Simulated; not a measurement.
trans-MnF2(en)2 (C₄H₁₆F₂MnN₄). The state is a sextet with charge 0. Geometry r2SCAN-D4/def2-SVP, basis def2-TZVP.

| atom | x (Å) | y (Å) | z (Å) |
| --- | --- | --- | --- |
| Mn1 | 0.003 | 0.214 | -0.111 |
| F2 | -0.381 | 1.164 | 1.589 |
| F3 | 0.382 | -0.518 | -1.916 |
| N4 | -2.006 | 1.049 | -0.859 |
| C5 | -2.617 | -0.017 | -1.657 |
| C6 | -2.705 | -1.306 | -0.849 |
| N7 | -1.382 | -1.700 | -0.377 |
| H8 | -2.518 | 1.243 | 0.006 |
| H9 | -1.957 | 1.921 | -1.384 |
| H10 | -3.627 | 0.237 | -2.035 |
| H11 | -1.943 | -0.185 | -2.514 |
| H12 | -3.364 | -1.149 | 0.026 |
| H13 | -3.198 | -2.071 | -1.484 |
| H14 | -0.728 | -1.775 | -1.177 |
| H15 | -1.411 | -2.575 | 0.144 |
| N16 | 1.378 | -0.774 | 1.561 |
| C17 | 2.702 | -0.162 | 1.555 |
| C18 | 2.618 | 1.277 | 1.057 |
| N19 | 2.011 | 1.324 | -0.275 |
| H20 | 0.723 | -0.196 | 2.118 |
| H21 | 1.404 | -1.728 | 1.915 |
| H22 | 3.192 | -0.148 | 2.551 |
| H23 | 3.363 | -0.746 | 0.886 |
| H24 | 1.944 | 1.840 | 1.724 |
| H25 | 3.629 | 1.728 | 1.100 |
| H26 | 2.525 | 0.774 | -0.967 |
| H27 | 1.963 | 2.281 | -0.624 |

| run | HOMO (eV) | LUMO (eV) |
| --- | --- | --- |
| A | -2.85 | 0.12 |
| B | -2.36 | -0.67 |
| C | -4.59 | 0.53 |
| D | -2.31 | -0.48 |

Single mean-field runs in def2-TZVP are fitted with def2-universal-jkfit.

HOMO and LUMO are taken over both spins.

Task: The runs used PBE, PBE0, r2SCAN, revPBE. Estimate which is which.

Result: A r2SCAN (0 % exact exchange); B PBE (0 % exact exchange); C PBE0 (25 % exact exchange); D revPBE (0 % exact exchange). Exact exchange lowers occupied and raises empty levels; among semilocal functionals meta-GGAs tend to open the gap a little, and such runs are hard to tell apart. The gap grows from 1.70 eV (PBE) to 5.12 eV (PBE0).

Run times: 4 timed runs behind this (inputs of 27 atoms) needed 16 to 21 s of wall time each, on one NVIDIA H100 GPU, with 2 threads of AMD EPYC 7R13. For example: r2SCAN-D4/def2-TZVP single point, 21 s. Launch command: `dft run in.yaml --threads 2 --pin off --events-out ev --progress --plain --max-ram 32768MiB --backend cuda --devices 0, --max-vram 18GiB`. The hosts and some GPUs were shared, and the program was a development build.
